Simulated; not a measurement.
Calculated with an electronic-structure code (gas phase, PBE0-D4/def2-TZVP geometries, no zero-point term in ΔE). CBS: MP2 limit from def2 TZ/QZ plus the TZ coupled-cluster correction, frozen cores. This one scheme is used for every species. DFT in def2-TZVPP. B3LYP here is the variant with VWN-RPA as its local correlation; programs differ in this. HSE06 is defined as in plane-wave codes. def2 core potentials past Kr. For Ta outer-core shells are correlated without core-valence functions, which leaves a few kJ/mol of doubt a bond. Each species was taken in one conformer, which may not be the lowest.

Consider the formal exchange of groups at a Ta–N bond: `[NH]=[Ta]([NH2])([Cl])[Cl]` + CH₄ → `[CH3][Ta](=[NH])([Cl])[Cl]` + NH₃.

`[NH]=[Ta]([NH2])([Cl])[Cl]`:

```xyz
8

N    -0.186   -1.188   -1.202
Ta    0.177    0.357   -0.458
N    -0.200    0.036    1.433
Cl    2.408    0.899   -0.749
Cl   -1.221    2.008   -1.283
H    -0.367   -2.031   -1.723
H    -0.524   -0.828    1.839
H    -0.087    0.747    2.144
```

CH₄:

Z-matrix (Å, degrees):
```
C
H 1 1.090
H 1 1.090 2 109.5
H 1 1.090 2 109.5 3 -120.0
H 1 1.090 2 109.5 3 120.0
```

`[CH3][Ta](=[NH])([Cl])[Cl]`:

Cartesian coordinates in Å:
```
C -0.012 1.339 0.218
Ta 0.246 -0.783 0.231
N -0.645 -1.277 -1.192
Cl 2.491 -1.216 -0.036
Cl -0.764 -1.597 2.134
H -1.073 1.601 0.268
H 0.393 1.771 -0.703
H 0.506 1.782 1.076
H -1.142 -1.621 -1.998
```

NH₃:

```xyz
4

N     0.134    0.245   -0.038
H    -0.343    0.211    0.855
H    -0.564    0.085   -0.754
H     0.772   -0.541   -0.064
```

| level | ΔE (kJ/mol) | difference from CCSD(T)/CBS |
| --- | --- | --- |
| LDA (SPW92) | 118.4 | 3.3 |
| PBE-D4 | 115.8 | 0.7 |
| revPBE-D4 | 116.6 | 1.5 |
| BLYP-D4 | 121.3 | 6.2 |
| r2SCAN-D4 | 118.9 | 3.8 |
| B97M-V | 119.1 | 4.0 |
| PBE0-D4 | 115.3 | 0.2 |
| r2SCAN0-D4 | 117.5 | 2.4 |
| HSE06-D4 | 115.1 | 0.0 |
| BHLYP-D4 | 120.7 | 5.6 |
| CAM-B3LYP-D4 | 122.7 | 7.6 |
| ωB97X-V | 118.6 | 3.5 |
| PBE-QIDH | 116.9 | 1.8 |
| PBE | 115.9 | 0.8 |
| revPBE | 114.9 | -0.2 |
| BLYP | 121.0 | 5.9 |
| r2SCAN | 119.1 | 4.0 |
| PBE0 | 115.5 | 0.4 |
| B3LYP | 120.7 | 5.6 |
| r2SCANh | 118.5 | 3.4 |
| r2SCAN0 | 117.6 | 2.5 |
| HSE06 | 115.4 | 0.3 |
| BHLYP | 121.2 | 6.1 |
| CAM-B3LYP | 123.0 | 7.9 |
| LC-ωPBE | 119.2 | 4.1 |
| RPA@PBE/def2-TZVPP | 114.8 | -0.3 |
| HF/def2-SVP | 128.9 | 13.8 |
| MP2/def2-SVP | 132.6 | 17.5 |
| CCSD(T)/def2-SVP | 130.4 | 15.3 |
| HF/def2-TZVPP | 121.5 | 6.4 |
| MP2/def2-TZVPP | 117.8 | 2.7 |
| SCS-MP2/def2-TZVPP | 118.7 | 3.6 |
| CCSD/def2-TZVPP | 115.5 | 0.4 |
| CCSD(T)/def2-TZVPP | 116.2 | 1.1 |
| HF/def2-QZVPP | 120.4 | 5.3 |
| MP2/def2-QZVPP | 116.7 | 1.6 |
| SCS-MP2/def2-QZVPP | 117.6 | 2.5 |
| HF/CBS(def2) | 120.2 | 5.1 |
| MP2/CBS(def2) | 116.6 | 1.5 |
| CCSD/CBS(def2) | 114.4 | -0.7 |
| CCSD(T)/CBS | 115.1 | 0 |

Question: What do rigid-rotor, harmonic-oscillator terms from PBE0-D4/def2-TZVP frequencies (298.15 K, 1 bar) make of the CCSD(T)/CBS value? (Best estimate.)

Answer: Computed: ΔZPE = -2.7 kJ/mol, ΔH = +113.8 kJ/mol, ΔS = 18 J/(mol·K), ΔG = +108.3 kJ/mol.

Largest T1 diagnostic among the species: 0.018.

Leaving LDA and LC-ωPBE aside and taking each functional with its dispersion term where it has one, the values spread over 7.6 kJ/mol, from HSE06-D4 to CAM-B3LYP-D4. At CCSD(T), def2-SVP lies +15.3 kJ/mol from the extrapolated value and def2-TZVPP +1.1 kJ/mol. In def2-TZVPP, CCSD(T) changes the Hartree–Fock value by −5.2 kJ/mol (the triples alone add +0.7 kJ/mol) and MP2 changes it by −3.7 kJ/mol.

CCSD(T)/CBS has its own doubt, a few kJ/mol and more with outer-core shells, so smaller differences from it don't rank the levels.

Wall-clock times of runs on species here (4 to 9 atoms): revPBE-D4/def2-TZVPP single point (4 runs), 0.25 to 3.2 s each on 2 to 4 threads; PBE-D4/def2-TZVPP single point (4 runs), 0.3 to 4.1 s each on 2 to 4 threads; B3LYP-D4/def2-TZVPP single point (4 runs), 0.4 to 8 s each on 2 to 4 threads; B97M-V/def2-TZVPP single point (4 runs), 1 to 14 s each on 2 to 4 threads; CCSD(T)/def2-QZVPP single point (2 runs), 4.8 to 10 s each on 2 threads; CCSD(T)/def2-TZVPP single point (4 runs), 0.55 s to 6.9 min each on 2 to 4 threads. They ran on AMD EPYC 7R13 or Arm Neoverse V2 (where recorded). Some hosts were shared, so the times are rough. The program was a development build.
